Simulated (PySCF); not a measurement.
Compound: WCp(SH)(CO)3, C8H6O3SW (singlet state).
Geometry (PBE0-D3(BJ)/def2-SVP, Å), atoms numbered from 1 in this order:
```
atom  x, y, z in Å
W1    -0.120    0.131   -0.497
C2    -0.807    0.515    1.682
C3     0.526    1.021    1.615
C4     1.392   -0.079    1.386
C5     0.617   -1.263    1.292
C6    -0.750   -0.899    1.480
H7    -1.702    1.096    1.898
H8     0.827    2.059    1.741
H9     2.467   -0.013    1.238
H10    0.999   -2.269    1.129
H11   -1.594   -1.586    1.512
S12    2.050    0.517   -1.728
H13    2.375   -0.742   -2.102
C14   -0.371    1.861   -1.484
O15   -0.525    2.871   -2.005
C16   -2.036    0.088   -1.056
O17   -3.136    0.062   -1.390
C18   -0.140   -1.267   -1.924
O19   -0.137   -2.111   -2.703
```

The closed-shell ground state was solved at several levels (PySCF, density fitting, gas phase). Atoms past krypton carry effective core potentials; spin–orbit coupling is left out.

| level | basis functions | total energy (Eh) | HOMO (eV) | LUMO (eV) | gap (eV) | dipole (D) |
| --- | --- | --- | --- | --- | --- | --- |
| PBE0/pcSseg-1 (def2-TZVP on W) | 281 | -998.7290 | -6.06 | -1.99 | 4.07 | 5.02 |
| B3LYP/def2-SVPD | 339 | -999.0624 | -5.93 | -2.31 | 3.62 | 5.10 |

Estimate the row for KT2/pcSseg-1 (def2-TZVP on W), a basis of 281 functions; the other rows only guide the guess.

Total energy -1011.8267 Eh, HOMO -5.14 eV, LUMO -2.82 eV, gap 2.32 eV, dipole 4.97 D.

Over all these levels, which gives the widest orbital gap and which the narrowest?

PBE0/pcSseg-1 (def2-TZVP on W) (global hybrid, 25 % exact exchange) has the widest, 4.07 eV, and KT2/pcSseg-1 (def2-TZVP on W) (GGA) the narrowest, 2.32 eV. The two share the basis. From the narrowest to the widest the HOMO moves by -0.92 eV and the LUMO by +0.83 eV.

How far do the dipole and the HOMO energy spread over the levels?

The dipole runs from 4.97 to 5.10 D (mean 5.03 D) and the HOMO from -6.06 to -5.14 eV.

Wall-clock times with 19 atoms in the input: KT2/pcSseg-1 W:def2-TZVP NMR shielding, 81 s; PBE0/pcSseg-1 W:def2-TZVP NMR shielding, 94 s; TDDFT B3LYP/def2-SVPD, 2.1 min. They ran on 2 threads of Intel Xeon Platinum 8375C. Each time covers all that its run computed. The hosts were shared with other jobs, which can slow a run.
